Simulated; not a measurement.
A set of 12 reactions (group exchange), with CCSD(T)/CBS values in kJ/mol:

```tsv
reaction	ΔE
`[F][SnH]([Cl])[Br]` + SiH₄ → `[F][SnH]([SiH3])[Cl]` + HBr	67.4
`CO[SiH](O)[GaH2]` + SiH₄ → `O[SiH]([SiH3])[GaH2]` + CH₃OH	108.8
`BC1=CB1` + `BC` → `CBC1=CB1` + BH₃	5.2
`C[SiH](N)[TeH]` + `C[CH2][AlH2]` → `C[CH2][AlH][TeH]` + `C[SiH2]N`	-65.8
`OB(O)[SiH2]F` + `O=CO[SiH3]` → `O=C(O[SiH3])[SiH2]F` + `OBO`	-19.3
`[CH3][SnH2][Cl]` + `CC(C)(C)CO` → `O[CH2][SnH2][Cl]` + `CC(C)(C)C`	34.5
`FC[Se][SiH3]` + CH₃OH → `OC[Se]CF` + SiH₄	79.7
`CN[SiH](C)N` + `CC(F)[TeH]` → `C[SiH](N)[TeH]` + `CNC(C)F`	-32.6
`N=C([SiH3])[SeH]` + `O[SiH](O)F` → `O[Si](O)(F)[SeH]` + `N=C[SiH3]`	-71.4
`[SiH3][Se][GeH3]` + CH₄ → `C[Se][GeH3]` + SiH₄	121.0
`CCBCN` + `C#C` → `C#CCBCC` + NH₃	-68.8
`CO[SiH2]C` + `[CH3][GeH3]` → `C[SiH2][CH2][GeH3]` + CH₃OH	87.7
```

Program: an electronic-structure code. Geometries: PBE0-D4/def2-TZVP. ΔE: electronic, gas phase. CCSD(T)/CBS adds triple-zeta CCSD(T) − MP2 to the extrapolated MP2 energy (def2 sets, frozen cores). This one scheme is used for every species. DFT in def2-TZVPP. B3LYP here is the variant with VWN-RPA as its local correlation; programs differ in this. def2 core potentials past Kr. For Br, Ga, Ge, Se, Sn, Te outer-core shells are correlated without core-valence functions, which leaves a few kJ/mol of doubt a bond. Scalar relativity is left out up to krypton. Each species was taken in one conformer, which may not be the lowest.

Q: Give the mean, mean absolute and largest difference (level minus CCSD(T)/CBS, kJ/mol) for: PBE-D4, r2SCAN-D4, PBE0-D4, B3LYP-D4, ωB97M-V, B3LYP, HF/def2-TZVPP, MP2/def2-TZVPP, CCSD/def2-TZVPP, HF/def2-QZVPP, MP2/def2-QZVPP, HF/CBS(def2), MP2/CBS(def2), CCSD/CBS(def2). (Estimate.)

A: the program gave:
```csv
level,mean,mean absolute,largest
PBE-D4,-3.1,8.1,-22.2
r2SCAN-D4,-0.4,3.8,7.4
PBE0-D4,-2.7,5.3,-16.7
B3LYP-D4,-0.3,3.4,6.2
ωB97M-V,0.2,2.4,6.1
B3LYP,0.0,3.8,11.8
HF/def2-TZVPP,1.6,11.3,-29.2
MP2/def2-TZVPP,0.4,3.5,9.6
CCSD/def2-TZVPP,-0.5,3.0,-6.6
HF/def2-QZVPP,2.2,11.4,-28.8
MP2/def2-QZVPP,0.9,3.2,-9.2
HF/CBS(def2),2.2,11.4,-28.8
MP2/CBS(def2),1.0,3.5,-9.4
CCSD/CBS(def2),0.1,1.8,-4.8
```

The largest T1 diagnostic in the set is 0.016, for `O=CO[SiH3]` (customary mark 0.02).

CCSD(T)/CBS is a level of theory with its own doubt, and the functionals carry their triple-zeta basis error, so these figures describe this set and don't rank the functionals.

Wall-clock times of runs on species here (2 to 18 atoms): PBE-D4/def2-TZVPP single point (42 runs), 0.3 to 16 s each on 2 to 4 threads, plus one NVIDIA H100 GPU for 4 of the runs; r2SCAN-D4/def2-TZVPP single point (42 runs), 0.6 to 18 s each on 2 to 4 threads, plus one NVIDIA H100 GPU for 4 of the runs; MP2/def2-QZVPP single point (32 runs), 4.8 to 96 s each on 2 to 4 threads, plus one NVIDIA H100 GPU for 4 of the runs; PBE0-D4/def2-TZVP vibrational analysis (27 runs), 1.7 s to 3.1 min each on 2 to 4 threads, plus one NVIDIA H100 GPU for one of the runs. They ran on various AMD EPYC, Arm Neoverse and Intel Xeon processors (where recorded). Some hosts and some GPUs were shared, and the program was a development build.
